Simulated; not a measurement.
Values are calculated unless marked as measured or tabulated.
All-electron atom: Np IV in [Rn] 5f3 7p1 (not the ground configuration). Code: a radial shooting solver on a logarithmic mesh with Libxc functionals. Model: scalar-relativistic Kohn-Sham, LDA (Slater exchange, Perdew-Wang correlation), spin-unpolarised, spherical densities, point nucleus.

Local quantities along the radius. ELF = 1/(1 + alpha^2) is the electron localisation function; alpha = (tau - tau_W)/tau_unif compares the Pauli kinetic energy density with that of the uniform gas; 4 pi r^2 rho is in e/bohr; -r V(r) is the screened charge that the Kohn-Sham potential presents (atomic units); s = |grad rho|/(2 (3 pi^2)^(1/3) rho^(4/3)) is the reduced gradient. tau is taken from the large components.

r (bohr)	ELF	alpha	4 pi r^2 rho	-r V(r)	s
0.001193	0.999	0.02249	29.46	92.22	0.8719
0.001643	0.999	0.02735	43.24	91.91	0.7677
0.002245	0.999	0.03498	60.94	91.51	0.7008
0.003091	0.998	0.04846	82.93	90.95	0.6631
0.004257	0.995	0.07399	106.3	90.19	0.6544
0.005816	0.984	0.1258	125.5	89.22	0.6729
0.008009	0.941	0.2497	134.7	87.91	0.7147
0.01094	0.771	0.5457	130.2	86.25	0.7490
0.01507	0.439	1.131	119.6	84.06	0.6763
0.02075	0.347	1.373	123.5	81.28	0.4246
0.02835	0.569	0.8703	153.2	77.89	0.2816
0.03904	0.744	0.5872	182.3	73.61	0.3544
0.05333	0.605	0.8086	168.9	68.59	0.4698
0.07345	0.350	1.362	145.1	62.56	0.3430
0.1011	0.591	0.8322	169.1	55.66	0.2099
0.1382	0.674	0.6950	163.4	48.27	0.3891
0.1903	0.315	1.474	111.3	40.30	0.3639
0.2621	0.602	0.8130	124.4	32.25	0.1704
0.358	0.673	0.6970	105.0	24.96	0.4243
0.493	0.316	1.471	50.81	18.70	0.4881
0.6735	0.597	0.8212	39.60	13.72	0.3285
0.9276	0.506	0.9884	24.92	9.692	0.5449
1.277	0.419	1.177	13.40	6.907	0.5196
1.745	0.630	0.7670	7.403	5.255	0.7520
2.403	0.229	1.836	2.130	4.293	1.503
3.309	0.034	5.332	0.5756	3.812	1.335
4.521	0.175	2.174	0.2721	3.625	1.946
6.226	0.044	4.649	0.04236	3.388	6.049
8.506	0.001	38.14	0.001291	3.151	27.52

On this mesh the ELF has minima near r = 0.018, 0.073, 0.19, 0.49, 1.1, 3.3 bohr, which separate the shells, and maxima near 0.039 (0.74), 0.12 (0.70), 0.31 (0.71), 0.79 (0.63), 1.7 (0.63), 4.5 (0.17).

Self-consistent cycle (total energy in hartree, residual of the potential): 1: -28729.27849, 2e+01; 2: -28747.99762, 1e+01; 3: -28751.56345, 1e+00; 4: -28751.11867, 5e-01; 5: -28751.15281, 2e-01; 6: -28751.16085, 4e-02; 7: -28751.16149, 2e-03; 8: -28751.16153, 5e-04; 9: -28751.16152, 1e-04; 10: -28751.16152, 5e-05; 11: -28751.16152, 4e-06; 12: -28751.16152, 5e-07; 13: -28751.16152, 5e-08; 14: -28751.16152, 9e-09.

The run behind this took 0.28 s of wall time on one thread (processor not recorded).
